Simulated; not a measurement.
All-electron atom: the astatine ion At2+ in [Hg] 6p3.

All-electron calculation, non-relativistic Kohn-Sham, PBE, spin-polarised, spherical densities, point nucleus; open shells are filled with parallel spins first (spin-orbit coupling, left out, can overturn this in heavy ions); relativity is left out, which matters for an element this heavy. Program: a radial shooting solver on a logarithmic mesh with Libxc functionals.

Energy parts (hartree):
total: -21269.6503
kinetic: 21264.9739
electron-nucleus: -50509.2528
Hartree: 8358.1560
exchange-correlation: -383.5274

Orbitals (lengths in bohr, moments of r in powers of bohr; <r^-3> diverges for s and p1/2):
orbital  occ.  eigenvalue (hartree)  <r^-3>
1s up       1             -3130.114       -
1s down     1             -3130.111       -
2s up       1             -532.7730       -
2s down     1             -532.7722       -
2p up       3             -513.8501   21950
2p down     3             -513.8483   21950
3s up       1             -129.7815       -
3s down     1             -129.7803       -
3p up       3             -120.7006    4872
3p down     3             -120.6990    4872
3d up       5             -103.7468   877.3
3d down     5             -103.7453   877.3
4s up       1             -30.54300       -
4s down     1             -30.54053       -
4p up       3             -26.49204    1199
4p down     3             -26.48936    1199
4d up       5             -18.98803   194.5
4d down     5             -18.98520   194.5
4f up       7              -8.73819   46.45
4f down     7              -8.73515   46.46
5s up       1              -6.14201       -
5s down     1              -6.13478       -
5p up       3              -4.71278   243.8
5p down     3              -4.70501   244.0
5d up       5              -2.32601   29.33
5d down     5              -2.31189   29.62
6s up       1              -1.20924       -
6s down     1              -1.12758       -
6p up       3              -0.87276   31.51
6p down     0              -0.78777   31.72

The highest occupied level is 6p up at -23.749 eV. Virial ratio -V/T = 2.00022. Spin moment in Bohr magnetons: 3. The density falls to 0.001 e/bohr^3 at r = 4.12 bohr. Summed over all electrons, <r^2> = 57.61 bohr^2, which gives a Langevin (diamagnetic) susceptibility term of -45.6 x 10^-6 cm^3/mol. The spin density at the nucleus is -1.718 e/bohr^3 (1s -0.169, 2s 0.029, 3s 0.047, 4s -0.004, 5s 0.081, 6s -1.702). The electron density at the nucleus is 4.42e+05 e/bohr^3. For comparison, the ionisation energy in NIST's Atomic Spectra Database is 26.58 eV (semi-empirical). In exact Kohn-Sham theory the highest level is minus the ionisation energy, but local and semilocal functionals leave it too shallow, through self-interaction and a potential that decays too fast; potentials with the right tail come closer.

Cost: the run behind this took 0.24 s of wall time on one thread (processor not recorded).
